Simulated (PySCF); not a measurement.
Spinor energies of Es(93+) (einsteinium, charge +93)

Start: [He] 2s2 2p2; 2p1/2 filled at m_j = -1/2, +1/2. Calculated with PySCF 2.14 in an even-tempered Gaussian basis (16 s from 100 bohr⁻², ratio 2.4; 14 p from 130 bohr⁻², ratio 2.4; 5 d from 420 bohr⁻², ratio 2.6; 4 f from 630 bohr⁻², ratio 2.6): generalised Hartree-Fock with the X2C-1e Hamiltonian and a Gaussian nucleus; one run each with spin-orbit coupling (SO) switched off, then screened by Boettger's factors.

```json
{"spinor shell": "1s1/2", "electrons": "2", "ε, spin-free (eV)": "-151992.2", "ε, screened SO (eV)": "-151735.8", "weight of nominal j (screened SO)": "1.000", "rms radius, screened SO (bohr)": "0.0135"}
{"spinor shell": "2s1/2", "electrons": "2", "ε, spin-free (eV)": "-38072.0", "ε, screened SO (eV)": "-37991.9", "weight of nominal j (screened SO)": "1.000", "rms radius, screened SO (bohr)": "0.0537"}
{"spinor shell": "2p1/2", "electrons": "2", "ε, spin-free (eV)": "-33197.7", "ε, screened SO (eV)": "-37523.0", "weight of nominal j (screened SO)": "1.000", "rms radius, screened SO (bohr)": "0.0444"}
```

```tsv
quantity	spin-free	screened SO
E (hartree)	-16814.78156	-17137.96367
M_J	0	0
⟨J²⟩	2.000	0.000
⟨L²⟩	2.000	1.333
⟨S²⟩	2.000	1.333
```

Breit and QED terms are absent; they matter most for the inner s and p1/2 levels.

Densities and radii are taken from the X2C orbitals without a picture-change correction, which distorts them close to the nucleus.

Without spin-orbit coupling the j labels of p, d and f shells carry no meaning; the spin-free column gives the mean over the occupied spinors of each nl shell.

Time and hardware: of two timed runs behind this, the shorter took 8.6 s of wall time and the longer 13 s, on one thread of Arm Neoverse V1. The hosts were shared with other jobs, which can slow a run. Work shared with other runs, such as the integrals, isn't counted.
